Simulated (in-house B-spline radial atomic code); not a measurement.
How numerical settings move a run on Rn²⁺, [Xe] 4f14 5d10 6s2 6p4. Computed with a B-spline radial code for spherical atoms: Dirac-Kohn-Sham LDA VWN5, spherical fractional occupations, Fermi nucleus of rms radius 5.6915 fm.

Command:
```bash
python run_scf.py task.json out
```
Settings of the sound reference run:
```
Z                86
electrons        84
configuration    [Xe] 4f14 5d10 6s2 6p4
hamiltonian      dirac
method           lda,vwn
spin_polarised   False
nucleus          fermi
rms_radius       5.6915
mass_number      222
atomic_mass      222.0176
speed_of_light   137.036
knot_spacing     0.22
spline_order     8
gauss_points     12
box_radius       22.22
max_iterations   70
damping          0.5
damped_steps     3
diis_vectors     10
tolerance        1e-08
start            Thomas-Fermi
```

Time taken, with all properties: 2.3 s on 1 thread of Arm Neoverse N1, on a shared host.

It converges in 10 iterations to -23598.521631 hartree, with 6p3/2 at -24.0077 eV. The other runs change the listed settings, some to values that make no sense; their results aren't properties of the atom or ion. Radii are in bohr (the nuclear one in fm), a minus after a letter asks for a j subshell, and «unchanged» means within 1e-8 hartree. The run stops when the residual is below 10 × tolerance × max(1, Z/10), or a noise floor if that is larger, and the energy moves by less than 1e-8 × √|E| hartree; so very loose and very tight tolerances often act alike.

| changed settings | outcome |
| --- | --- |
| box_radius = 0.89 | converged in 8 iterations, energy +6.11e+02 hartree from the reference, 6p3/2 level +1.8e+03 eV (the program warns: 6p3/2 has a positive eigenvalue: unbound, held by the box; 5s1/2 has a positive eigenvalue: unbound, held by the box) |
| knot_spacing = 0.4, box_radius = 6.67, max_iterations = 50, damped_steps = 1, tolerance = 0.001 | converged in 7 iterations, energy +2.15e-02 hartree from the reference, 6p3/2 level +3.2e-02 eV (the program warns: 6p3/2 reaches the box edge; 6s1/2 reaches the box edge) |
| box_radius = 2.22 | converged in 9 iterations, energy +9.66e+00 hartree from the reference, 6p3/2 level +6.7e+01 eV (the program warns: 6p3/2 has a positive eigenvalue: unbound, held by the box; 6s1/2 has a positive eigenvalue: unbound, held by the box) |
| damped_steps = 30 | converged in 17 iterations, energy unchanged, 6p3/2 level +3.3e-06 eV |
| first_knot = 0.00349, max_iterations = 50, damping = 0.2 | converged in 8 iterations, energy +2.85e+00 hartree from the reference, 6p3/2 level +9.5e-04 eV |
| box_radius = 3.33 | converged in 9 iterations, energy +8.67e-01 hartree from the reference, 6p3/2 level +9.8e+00 eV (the program warns: 6p3/2 reaches the box edge; 5s1/2 reaches the box edge) |
| first_knot = 0.0116, max_iterations = 50, damping = 0.95, damped_steps = 1 | converged in 8 iterations, energy +1.56e+01 hartree from the reference, 6p3/2 level +2.8e-02 eV |
| method = hf, spin_polarised = True | stopped with error: spin polarisation is not served with the Dirac Hamiltonian |
| damped_steps = 8 | converged in 12 iterations, energy unchanged, 6p3/2 level -6.6e-06 eV |
| box_radius = 4.44 | converged in 9 iterations, energy +9.20e-02 hartree from the reference, 6p3/2 level +1.6e+00 eV (the program warns: 6p3/2 reaches the box edge; 5d3/2 reaches the box edge) |
| box_radius = 1.33 | converged in 9 iterations, energy +1.18e+02 hartree from the reference, 6p3/2 level +4.9e+02 eV (the program warns: 6p3/2 has a positive eigenvalue: unbound, held by the box; 5p3/2 has a positive eigenvalue: unbound, held by the box) |
| box_radius = 11.11 | converged in 10 iterations, energy +3.00e-08 hartree from the reference, 6p3/2 level +2.7e-06 eV |
| knot_spacing = 1.4, max_iterations = 3, tolerance = 1e-06, start = bare nucleus | not converged after 3 iterations, last residual 3.7e+00, last energy +2.32e+03 hartree from the reference |
| start = bare nucleus | converged in 11 iterations, energy unchanged, 6p3/2 level -4.6e-06 eV |

Question: What happens with damped_steps = 1?

Answer: Converged in 8 iterations, energy unchanged, 6p3/2 level -4.7e-06 eV.

Question: What happens with electrons = 87, configuration = [Xe] 4f14 5d10 6s2 6p4 7s3, max_iterations = 50?

Answer: Stopped with error: shell 7s holds at most 2 electrons.

Question: What happens with box_radius = 88.88?

Answer: Converged in 10 iterations, energy unchanged.

Question: What happens with damped_steps = 0?

Answer: Converged in 8 iterations, energy unchanged, 6p3/2 level -5.5e-06 eV.
